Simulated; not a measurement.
Computed with an electronic-structure code on PBE0-D4/def2-TZVP structures; ΔE is electronic, products minus reactants. CBS: MP2 limit from def2 TZ/QZ plus the TZ coupled-cluster correction, frozen cores. This one scheme is used for every species, atoms too. Functionals use def2-TZVPP. B3LYP here is the variant with VWN-RPA as its local correlation; programs differ in this. Open shells (•) are unrestricted, without spin–orbit coupling. Spin–orbit coupling would lower the free atoms: a little for B, C, Cl, F, S. Each species was taken in one conformer, which may not be the lowest.

Consider the atomization: `F/C=C(\Cl)BS` → B• + 2 C• + Cl• + F• + 3 H• + S•.

```
             level  ΔE (kcal/mol)  difference from CCSD(T)/CBS
           PBE0-D4          835.0                         16.5
           ωB97X-V          824.9                          6.4
           ωB97M-V          828.3                          9.8
            B2PLYP          813.0                         -5.5
            r2SCAN          832.3                         13.8
              PBE0          830.2                         11.7
             B3LYP          812.6                         -5.9
    MP2/def2-TZVPP          823.8                          5.3
SCS-MP2/def2-TZVPP          808.3                        -10.2
   CCSD/def2-TZVPP          777.8                        -40.7
CCSD(T)/def2-TZVPP          796.0                        -22.5
     HF/def2-QZVPP          589.4                       -229.1
    MP2/def2-QZVPP          836.9                         18.4
SCS-MP2/def2-QZVPP          822.5                          4.0
      HF/CBS(def2)          589.5                       -229.0
    CCSD/CBS(def2)          800.3                        -18.2
       CCSD(T)/CBS          818.5                            0
```

Largest T1 diagnostic among the species: 0.014.

In def2-TZVPP, CCSD(T) changes the Hartree–Fock value by +207.4 kcal/mol (the triples alone add +18.2 kcal/mol) and MP2 changes it by +235.1 kcal/mol; breaking electron pairs costs correlation energy, which Hartree–Fock lacks. The D4 term adds +9.2 kcal/mol with B3LYP and +4.8 kcal/mol with PBE0; it sums over pairs of atoms, weighted by their polarisabilities, and B3LYP, whose exchange is more repulsive, gets the larger term. From PBE to PBE0 (25 % exact exchange), in def2-TZVPP and without D4, ΔE moves by −21.9 kcal/mol: exact exchange takes away binding that semilocal exchange gives to molecules.

For atomizations the MP2-based limit and the directly extrapolated one differ by several kJ/mol either way, and by 10 to 25 for some Ge, Se and Sn compounds, so smaller differences from it don't rank the levels.

Wall-clock times of runs on species here (9 atoms): PBE0-D4/def2-TZVPP single point, 3.6 s; wB97X-V/def2-TZVPP single point, 8.5 s; wB97M-V/def2-TZVPP single point, 13 s; MP2/def2-QZVPP single point, 21 s; PBE0-D4/def2-TZVP relaxation, 38 s; CCSD(T)/def2-TZVPP single point, 3.1 min. They ran on 4 threads of Arm Neoverse V1. The hosts were shared with other jobs. The program was a development build.
